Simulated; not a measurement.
The numbers below are computed, except where a source is named.
The actinium ion Ac3+, 86 electrons, occupied as [Rn]. Level of theory: Dirac Kohn-Sham, PBE, spin-unpolarised, spherical densities, finite nucleus; Fermi nuclear charge, rms radius 5.6697 fm (a radial shooting solver on a logarithmic mesh with Libxc functionals).

Spin-orbit splittings of the eigenvalues, e(l+1/2) - e(l-1/2), with zeta = 2 splitting/(2l+1) and mean radii in bohr:

shell  occ.  splitting (eV)  zeta (eV)  <r> j=l-1/2  <r> j=l+1/2
2p        6            3249       2166      0.04833      0.05815
3p        6           741.9      494.6       0.1455       0.1632
3d       10           153.1      61.24       0.1410       0.1463
4p        6           190.0      126.7       0.3365       0.3724
4d       10               ?          ?       0.3710       0.3819
4f       14           8.876      2.536       0.3761       0.3816
5p        6           42.63      28.42       0.7479       0.8278
5d       10           6.180      2.472       0.9442       0.9737
6p        6           7.036      4.690        1.778        1.984

Estimate the 4d splitting.

Answer. 35.24 eV (zeta = 14.10 eV).

Run time: the run behind this took 0.22 s on one thread (processor not recorded).
